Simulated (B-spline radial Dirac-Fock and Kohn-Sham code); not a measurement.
Model: multi-electron Dirac-Fock with separately optimised hole states, Breit and Lamb-shift corrections added in first order. Program: a radial finite-basis atomic code. Free neutral atoms.

**Question.** Order these X-ray lines by photon energy, lowest first.
A. Ra Lβ3
B. Po Lβ1
C. W Lβ6
D. Es Lβ6
E. Pu Lβ7
F. Cf Lβ15

**Answer.** C (9604.1 eV), B (13442.7 eV), A (15446.9 eV), E (17698.9 eV), D (18494.1 eV), F (18909.6 eV).

Values without a named source are computed, but for edge energies of neutral atoms, which are taken from tables.
